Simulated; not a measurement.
Isolated molecules relaxed with PBE0-D4/def2-TZVP; ΔE leaves out vibrations. CCSD(T)/CBS is the MP2 limit (def2-TZVPP, def2-QZVPP) plus CCSD(T) − MP2 in def2-TZVPP, frozen cores. This one scheme is used for every species. Functionals use def2-TZVPP. One conformer a species, not always the lowest.

Consider the redistribution: `CCB(N)O` + `C[N](C)[AlH2]` → `CB(N)O` + `CC[N](C)[AlH2]`.

```
    level  ΔE (kJ/mol)
  r2SCANh        -19.7
CAM-B3LYP        -16.5
```

(1) What does CCSD(T)/CBS give? (Estimate.)

(2) What do rigid-rotor, harmonic-oscillator terms from PBE0-D4/def2-TZVP frequencies (298.15 K, 1 bar) make of the CCSD(T)/CBS value? (Estimate.)

Largest T1 diagnostic among the species: 0.012.

Answers

(1) Computed: -18.8 kJ/mol. The listed levels differ from it by -0.9, 2.3 kJ/mol.

(2) Computed: ΔZPE = -0.7 kJ/mol, ΔH = -19.6 kJ/mol, ΔS = 1 J/(mol·K), ΔG = -19.8 kJ/mol. Modes under 50 cm⁻¹ make the entropy rough.

At CCSD(T), def2-SVP lies +4.6 kJ/mol from the extrapolated value and def2-TZVPP +0.8 kJ/mol. In def2-TZVPP, CCSD(T) changes the Hartree–Fock value by −5.8 kJ/mol (the triples alone add −1.0 kJ/mol) and MP2 changes it by −6.5 kJ/mol. Leaving LDA and LC-ωPBE aside and taking each functional with its dispersion term where it has one, the values, not all of them listed here, spread over 3.8 kJ/mol, from r2SCAN-D4 to B2PLYP. LDA lies −6.7 kJ/mol from PBE without D4.

CCSD(T)/CBS has its own doubt, a few kJ/mol and more with outer-core shells, so smaller differences from it don't rank the levels.

Wall-clock times of runs on species here (10 to 15 atoms): PBE0-D4/def2-TZVPP single point (4 runs), 1.6 to 6 s each on 2 to 4 threads; CCSD(T)/def2-SVP single point (4 runs), 3.2 to 7 s each on 2 to 4 threads; CCSD(T)/def2-QZVPP single point (2 runs), 17 to 39 s each on one NVIDIA H100 GPU, with 2 threads; PBE0-D4/def2-TZVP vibrational analysis (4 runs), 97 s to 5.2 min each on 2 to 4 threads. The processor wasn't recorded. Some GPUs were shared, so the times are rough. The program was a development build.
